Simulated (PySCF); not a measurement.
3-methoxypropanenitrile (C4H7NO), SMILES COCCC#N. Atoms are numbered in the order given.

```xyz
13

C      0.3380     2.7081     0.0000
O     -0.4561     1.5506     0.0000
C      0.2890     0.3669     0.0000
C     -0.7080    -0.7906     0.0000
C     -0.0391    -2.0964     0.0000
N      0.5079    -3.1148     0.0000
H      0.9857     2.7603     0.8973
H      0.9857     2.7603    -0.8973
H     -0.3362     3.5762     0.0000
H      0.9447     0.3030     0.8922
H      0.9447     0.3030    -0.8922
H     -1.3556    -0.7162    -0.8871
H     -1.3556    -0.7162     0.8871
```

The structure is a stationary point at ωB97X-D3(BJ)/def2-SVP. The values are those of a single conformer.

Level of theory: ωB97X/def2-TZVP (PySCF).

ESP charges are fitted to the potential on shells at 1.4 to 2.0 van der Waals radii. Atomic charges (e):

```csv
atom,ESP fit,Löwdin,meta-Löwdin,IAO
C1,-0.31,-0.35,-0.11,-0.19
O2,[?],0.15,-0.39,-0.40
C3,0.27,-0.32,0.03,-0.02
C4,[?],-0.23,-0.22,-0.29
C5,0.41,-0.19,0.11,0.14
N6,[?],0.05,-0.23,-0.25
H7,0.12,0.10,0.09,0.12
H8,0.12,0.10,0.09,0.12
H9,0.16,0.12,0.13,0.16
H10,[?],0.13,0.09,0.12
H11,[?],0.13,0.09,0.12
H12,0.17,0.17,0.15,0.18
H13,0.17,0.17,0.15,0.18
```

### Question
Fill in the missing entries. (The exact figures need the calculation; the answer reports its results.)

### Answer

- O2, ESP fit: -0.28
- C4, ESP fit: -0.41
- N6, ESP fit: -0.49
- H10, ESP fit: 0.03
- H11, ESP fit: 0.03

### Question
Give the Mayer and Wiberg (Löwdin basis) orders of the bonds. (An estimate is asked for; the answer gives what the named calculation found.)

### Answer

```csv
bond,Mayer,Wiberg
C1–O2,0.96,1.52
O2–C3,1.01,1.50
C3–C4,0.97,1.20
C4–C5,0.91,1.28
C5–N6,3.05,3.34
C1–H7,0.97,0.93
C1–H8,0.97,0.93
C1–H9,0.98,0.94
C3–H10,0.96,0.87
C3–H11,0.96,0.87
C4–H12,0.95,0.82
C4–H13,0.95,0.82
```
